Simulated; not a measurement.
Input (PBE0/def2-TZVP) for triplet BH, an excited state (the ground state is a singlet):

Input:
```yaml
crystal:
  periodic: [false, false, false]
  atoms:
    - {symbol: B, position_ang: [-0.00000000, -0.00000000, -0.19866434]}
    - {symbol: H, position_ang: [0.00000000, 0.00000000, 0.99332168]}
basis:
  gaussian:
    orbitals: def2-TZVP
hamiltonian:
  xc: {name: PBE0}
magnetization: {spin_polarized: true, initial_magnetization: 2}
relax: {f_tol: 0.003, max_steps: 100}
```

End of the output:

```
integrals: 0.00 GiB planned
213 factors; their error is unknown
mean field: 0.07 GiB planned
mean field evaluation 1: about -685.7890 eV, gradient 6.2e0 eV
mean field evaluation 2: about -686.0927 eV, gradient 1.7e0 eV
mean field evaluation 4: about -686.1247 eV, gradient 8.8e-2 eV
mean field evaluation 8: about -686.1231 eV, gradient 1.6e-3 eV
mean field -686.12312713 eV, -25.2145598510 hartree, gradient 1.6e-5 eV, S^2 2.001332; 0 other end points of the search recorded, 0 dependent functions left out
the calculation of the forces begins
reference -686.12315431 eV, -25.2145608500 hartree; 4, 2 occupied and 33, 35 virtual orbitals, 213 factors
relax step   1: F+E_penalty+E_count = -686.12312713 eV  Δ(F+E_penalty+E_count) = +0.000e0 eV  max|allowed force component| = 5.005e-2 eV/Å  Δτ_max = 0.0000 Å  (23 SCF iters, accepted)
these checks for a lower state are left out or cut short: starts, cluster_reference, orbital_swaps, neighbouring_geometries, increment
integrals: 0.00 GiB planned
213 factors; their error is unknown
mean field: 0.07 GiB planned
mean field evaluation 16: about -686.1232 eV, gradient 2.4e-5 eV
mean field -686.12317519 eV, -25.2145616173 hartree, gradient 8.3e-5 eV, S^2 2.001335; 0 other end points of the search recorded, 0 dependent functions left out
the calculation of the forces begins
reference -686.12320237 eV, -25.2145626161 hartree; 4, 2 occupied and 33, 35 virtual orbitals, 213 factors
relax step   2: F+E_penalty+E_count = -686.12317519 eV  Δ(F+E_penalty+E_count) = -4.806e-5 eV  max|allowed force component| = 1.470e-2 eV/Å  Δτ_max = 0.0007 Å  (18 SCF iters, accepted)
these checks for a lower state are left out or cut short: starts, cluster_reference, orbital_swaps, neighbouring_geometries, increment
integrals: 0.00 GiB planned
213 factors; their error is unknown
mean field: 0.07 GiB planned
mean field -686.12317975 eV, -25.2145617849 hartree, gradient 3.5e-5 eV, S^2 2.001336; 0 other end points of the search recorded, 0 dependent functions left out
the calculation of the forces begins
reference -686.12320693 eV, -25.2145627837 hartree; 4, 2 occupied and 33, 35 virtual orbitals, 213 factors
relax step   3: F+E_penalty+E_count = -686.12317975 eV  Δ(F+E_penalty+E_count) = -4.561e-6 eV  max|allowed force component| = 3.640e-5 eV/Å  Δτ_max = 0.0003 Å  (18 SCF iters, accepted)
integrals: 0.00 GiB planned
213 factors; their error is unknown
mean field: 0.07 GiB planned
mean field evaluation 32: about -686.1232 eV, gradient 7.2e-3 eV
mean field -686.12317975 eV, -25.2145617849 hartree, gradient 3.5e-5 eV, S^2 2.001336; 1 other end points of the search recorded, 0 dependent functions left out
the calculation of the forces begins
reference -686.12320693 eV, -25.2145627837 hartree; 4, 2 occupied and 33, 35 virtual orbitals, 213 factors
Total energy: -686.12320693 eV, -25.2145627837 hartree
Atom 0 at     0.000000    -0.000000    -0.199717 Å, force     0.000000     0.000000    -0.000036 eV/Å
Atom 1 at    -0.000000     0.000000     0.994374 Å, force    -0.000000    -0.000000     0.000036 eV/Å
Dipole moment:     0.000000     0.000000     0.047341 e Å
```
